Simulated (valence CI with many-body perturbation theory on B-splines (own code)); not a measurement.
# E1 transitions of Lv¹⁰³⁺

Calculated by configuration interaction combined with many-body perturbation theory (CI+MBPT): three valence electrons over a frozen Dirac-Fock core [Ne], radial functions for each j: 11 s, 11 p, 9 d, 7 f, 5 g, 2 h, 1 i, with the one-electron correlation potential Σ1 (screened to all orders), the two-electron term Σ2, the three-electron term Σ3, Breit, model QED; selected single and double excitations, second order for the rest (own B-spline code, finite nucleus).

No measured spectrum was set against this ion. As an estimate, large intervals hold to a few tenths of a per cent, small ones and those within an open d or f shell to about a per cent. The start configuration was taken from a lighter ion of the sequence.

Lines 101 to 150 of 264 in falling wavelength, among levels below 9517.8 eV, chosen from the strongest by gf and those to the six lowest levels. Wavelengths and rates use the calculated energies. Electric multipoles are in the length gauge, E1 and E2 with the static RPA response of the core. Weak lines are less certain than strong ones. Lines between different terms over intervals too small for the method are left out, as are lines whose strength nearly cancels.

Levels are named by their leading jj configuration (3d3/2^4 stands for four electrons in 3d with j = 3/2), which in mixed levels can hold well under half, so a name can repeat and another be missing. Letters in brackets count levels of one name in rising energy.

| λ vac (nm) | Upper | Lower | A (s⁻¹) | S (a.u.) with core polarisation | S without |
| --- | --- | --- | --- | --- | --- |
| 0.3089 | (3p1/2 3p3/2^2) J=3/2 | (3s 3p1/2 3p3/2) J=1/2 | 1.19e+14 | 6.94e-03 | 7.01e-03 |
| 0.3088 | (3p1/2 3p3/2 3d5/2) J=3/2 [a] | (3s 3p1/2 3d5/2) J=3/2 | 8.99e+13 | 5.22e-03 | 5.27e-03 |
| 0.3085 | (3p1/2 3p3/2 3d5/2) J=7/2 [a] | (3s 3p1/2 3d5/2) J=7/2 | 1.56e+13 | 1.81e-03 | 1.83e-03 |
| 0.3084 | (3p1/2 3p3/2 3d3/2) J=3/2 [b] | (3s 3p1/2 3d3/2) J=3/2 [b] | 1.43e+13 | 8.26e-04 | 8.33e-04 |
| 0.3082 | (3p1/2 3p3/2^2) J=5/2 | (3s 3p1/2 3p3/2) J=3/2 [b] | 6.54e+13 | 5.67e-03 | 5.72e-03 |
| 0.3082 | (3p1/2 3p3/2 3d3/2) J=5/2 [b] | (3s 3p1/2 3d3/2) J=3/2 [b] | 1.34e+14 | 1.16e-02 | 1.17e-02 |
| 0.3082 | (3p1/2 3p3/2 3d5/2) J=5/2 [a] | (3s 3p1/2 3d5/2) J=5/2 [b] | 6.68e+13 | 5.79e-03 | 5.85e-03 |
| 0.3081 | (3s 3p3/2 3d5/2) J=3/2 [a] | (3s^2 3d5/2) J=5/2 | 2.53e+13 | 1.46e-03 | 1.48e-03 |
| 0.3080 | (3p1/2 3p3/2 3d5/2) J=9/2 | (3s 3p1/2 3d5/2) J=7/2 | 7.68e+13 | 1.11e-02 | 1.12e-02 |
| 0.3080 | (3s 3p1/2 3d3/2) J=3/2 [a] | (3s 3p1/2^2) J=1/2 | 2.12e+12 | 1.22e-04 | 1.23e-04 |
| 0.3078 | (3p1/2 3p3/2 3d3/2) J=5/2 [a] | (3s 3p1/2 3d3/2) J=5/2 | 3.79e+13 | 3.28e-03 | 3.31e-03 |
| 0.3070 | (3p1/2 3p3/2^2) J=3/2 | (3s 3p1/2 3p3/2) J=3/2 [b] | 2.70e+13 | 1.54e-03 | 1.56e-03 |
| 0.3070 | (3p1/2 3d3/2^2) J=5/2 | (3p1/2^2 3d3/2) J=3/2 | 5.62e+13 | 4.82e-03 | 4.87e-03 |
| 0.3069 | (3p1/2 3p3/2 3d5/2) J=7/2 [b] | (3s 3p1/2 3d5/2) J=5/2 [b] | 1.03e+13 | 1.18e-03 | 1.19e-03 |
| 0.3066 | (3p1/2 3p3/2 3d5/2) J=5/2 [a] | (3s 3p1/2 3d5/2) J=7/2 | 1.96e+13 | 1.68e-03 | 1.69e-03 |
| 0.3066 | (3p1/2 3p3/2 3d3/2) J=3/2 [a] | (3s 3p1/2 3d3/2) J=5/2 | 5.33e+13 | 3.03e-03 | 3.07e-03 |
| 0.3066 | (3p1/2 3p3/2 3d5/2) J=5/2 [b] | (3s 3p1/2 3d5/2) J=3/2 | 4.77e+13 | 4.07e-03 | 4.12e-03 |
| 0.3066 | (3s 3p3/2 3d3/2) J=3/2 [b] | (3s^2 3d3/2) J=3/2 | 1.09e+14 | 6.19e-03 | 6.25e-03 |
| 0.3063 | (3p1/2 3p3/2 3d5/2) J=5/2 [b] | (3s 3p1/2 3d5/2) J=5/2 [b] | 1.82e+13 | 1.55e-03 | 1.57e-03 |
| 0.3062 | (3p1/2 3p3/2 3d5/2) J=7/2 [a] | (3s 3p1/2 3d5/2) J=5/2 [a] | 1.46e+14 | 1.66e-02 | 1.67e-02 |
| 0.3062 | (3s 3p3/2 3d5/2) J=7/2 [b] | (3s^2 3d5/2) J=5/2 | 2.87e+14 | 3.25e-02 | 3.29e-02 |
| 0.3061 | (3s 3p1/2 3p3/2) J=3/2 [b] | (3s^2 3p1/2) J=1/2 | 5.93e+13 | 3.36e-03 | 3.39e-03 |
| 0.3060 | (3p1/2 3p3/2^2) J=5/2 | (3s 3p1/2 3p3/2) J=5/2 | 2.16e+13 | 1.83e-03 | 1.85e-03 |
| 0.3058 | (3p1/2 3p3/2 3d3/2) J=1/2 [b] | (3s 3p1/2 3d3/2) J=1/2 | 5.61e+13 | 1.58e-03 | 1.60e-03 |
| 0.3057 | (3p1/2 3p3/2 3d3/2) J=1/2 [a] | (3p1/2^2 3p3/2) J=3/2 | 3.63e+13 | 1.02e-03 | 1.03e-03 |
| 0.3056 | (3p1/2 3p3/2 3d3/2) J=7/2 | (3s 3p1/2 3d3/2) J=5/2 | 2.14e+14 | 2.42e-02 | 2.44e-02 |
| 0.3054 | (3s 3p3/2 3d3/2) J=5/2 [b] | (3s^2 3d3/2) J=3/2 | 5.02e+14 | 4.23e-02 | 4.28e-02 |
| 0.3054 | (3p1/2^2 3p3/2) J=3/2 | (3s 3p1/2^2) J=1/2 | 3.47e+13 | 1.95e-03 | 1.97e-03 |
| 0.3054 | (3p1/2 3p3/2 3d5/2) J=7/2 [b] | (3s 3p1/2 3d5/2) J=7/2 | 1.12e+13 | 1.26e-03 | 1.27e-03 |
| 0.3054 | (3p1/2 3p3/2 3d5/2) J=1/2 | (3s 3p1/2 3d5/2) J=3/2 | 5.29e+13 | 1.49e-03 | 1.50e-03 |
| 0.3049 | (3p1/2 3p3/2 3d3/2) J=5/2 [a] | (3s 3p1/2 3d3/2) J=3/2 [a] | 7.84e+13 | 6.58e-03 | 6.65e-03 |
| 0.3049 | (3s 3p3/2 3d3/2) J=1/2 [a] | (3s 3p1/2 3p3/2) J=3/2 [b] | 9.54e+13 | 2.67e-03 | 2.69e-03 |
| 0.3048 | (3p1/2 3p3/2^2) J=3/2 | (3s 3p1/2 3p3/2) J=5/2 | 4.49e+13 | 2.51e-03 | 2.53e-03 |
| 0.3048 | (3p1/2 3p3/2 3d5/2) J=5/2 [b] | (3s 3p1/2 3d5/2) J=7/2 | 3.10e+13 | 2.60e-03 | 2.63e-03 |
| 0.3047 | (3p1/2 3p3/2 3d5/2) J=3/2 [a] | (3s 3p1/2 3d5/2) J=5/2 [a] | 3.96e+13 | 2.21e-03 | 2.23e-03 |
| 0.3045 | (3s 3p3/2 3d3/2) J=3/2 [a] | (3s 3p1/2 3p3/2) J=3/2 [b] | 1.13e+13 | 6.32e-04 | 6.38e-04 |
| 0.3044 | (3s 3d3/2 3d5/2) J=5/2 [a] | (3s 3p1/2 3d5/2) J=3/2 | 1.09e+13 | 9.07e-04 | 9.18e-04 |
| 0.3044 | (3p1/2 3p3/2 3d5/2) J=3/2 [b] | (3s 3p1/2 3d5/2) J=5/2 [b] | 1.16e+14 | 6.48e-03 | 6.55e-03 |
| 0.3042 | (3s 3p1/2 3p3/2) J=1/2 | (3s^2 3p1/2) J=1/2 | 3.07e+14 | 8.54e-03 | 8.62e-03 |
| 0.3042 | (3s 3p3/2 3d3/2) J=1/2 [b] | (3s 3p1/2 3p3/2) J=3/2 [b] | 1.42e+14 | 3.94e-03 | 3.98e-03 |
| 0.3041 | (3s 3p3/2 3d3/2) J=1/2 [c] | (3s^2 3d3/2) J=3/2 | 3.77e+14 | 1.05e-02 | 1.06e-02 |
| 0.3041 | (3s 3p3/2^2) J=1/2 | (3s^2 3p3/2) J=3/2 | 2.26e+14 | 6.26e-03 | 6.33e-03 |
| 0.3038 | (3s 3p3/2 3d5/2) J=3/2 [b] | (3s^2 3d5/2) J=5/2 | 2.82e+14 | 1.56e-02 | 1.58e-02 |
| 0.3037 | (3p1/2 3p3/2 3d3/2) J=3/2 [a] | (3s 3p1/2 3d3/2) J=3/2 [a] | 1.20e+14 | 6.63e-03 | 6.69e-03 |
| 0.3035 | (3p1/2 3p3/2^2) J=5/2 | (3s 3p1/2 3p3/2) J=3/2 [a] | 2.35e+13 | 1.95e-03 | 1.97e-03 |
| 0.3035 | (3s 3p3/2 3d5/2) J=5/2 [b] | (3s^2 3d5/2) J=5/2 | 2.64e+14 | 2.18e-02 | 2.21e-02 |
| 0.3034 | (3s 3d3/2 3d5/2) J=7/2 [a] | (3s 3p1/2 3d5/2) J=5/2 [b] | 6.21e+12 | 6.84e-04 | 6.90e-04 |
| 0.3033 | (3s 3p3/2 3d3/2) J=5/2 [a] | (3s 3p1/2 3p3/2) J=3/2 [b] | 5.78e+13 | 4.78e-03 | 4.83e-03 |
| 0.3032 | (3p1/2 3p3/2 3d5/2) J=7/2 [b] | (3s 3p1/2 3d5/2) J=5/2 [a] | 5.48e+13 | 6.03e-03 | 6.10e-03 |
| 0.3032 | (3p1/2 3p3/2 3d3/2) J=1/2 [a] | (3s 3p1/2 3d3/2) J=3/2 [a] | 1.95e+14 | 5.36e-03 | 5.41e-03 |

The calculation behind this needed 1.8 min of wall time on one thread of Intel Xeon at 2.6 GHz (Ice Lake). The host was shared with other jobs, which can slow a run.
